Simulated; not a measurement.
Effect of the nuclear size on neutral meitnerium, [Rn] 5f14 6d7 7s2. Method: Dirac Kohn-Sham, PBE, spin-unpolarised, spherical densities, finite nucleus; open shells are shared between the two j in proportion to 2j + 1; Fermi nuclear charge, rms radius 6.02 fm; computed with a radial shooting solver on a logarithmic mesh with Libxc functionals. The rms radius is varied about that value; shifts are against it.

| rms radius (fm) | total energy shift (eV) | density at nucleus (e/bohr^3) | 1s1/2 shift (meV) | 2s1/2 shift (meV) | 6s1/2 shift (meV) | 6p1/2 shift (meV) | 7s1/2 shift (meV) | 6d5/2 shift (meV) | 7p1/2 (empty) shift (meV) |
|---|---|---|---|---|---|---|---|---|---|
| 4.906 | -687 | 3.191e+07 | -248000 | -51100 | -232 | -22.9 | -21.9 | 9.49 | 1.56 |
| 5.4598 | -348 | 2.91e+07 | -126000 | -25900 | -117 | -11.6 | -11.1 | 4.81 | 0.790 |
| 6.0196 | 0 | 2.675e+07 | 0.000 | 0.000 | 0.000 | 0.000 | 0.000 | 0.000 | 0.000 |
| 6.2965 | 174 | 2.573e+07 | 62900 | 12900 | 58.5 | 5.84 | 5.53 | -2.40 | -0.393 |
| 6.8623 | 533 | 2.388e+07 | 193000 | 39500 | 179 | 17.9 | 16.9 | -7.36 | -1.20 |

Slopes of the eigenvalues against <r^2> in GHz/fm^2, as finite differences over the two radii next to the reference (eigenvalue slopes, not the field-shift constants of lines): 1s1/2 4640000, 2s1/2 953000, 6s1/2 4320, 6p1/2 429, 7s1/2 409, 6d5/2 -177, 7p1/2 (empty) -29.1.

Run times: 5 timed runs behind this took 0.25 to 0.26 s of wall time each (median 0.25 s), on one thread (processor not recorded).
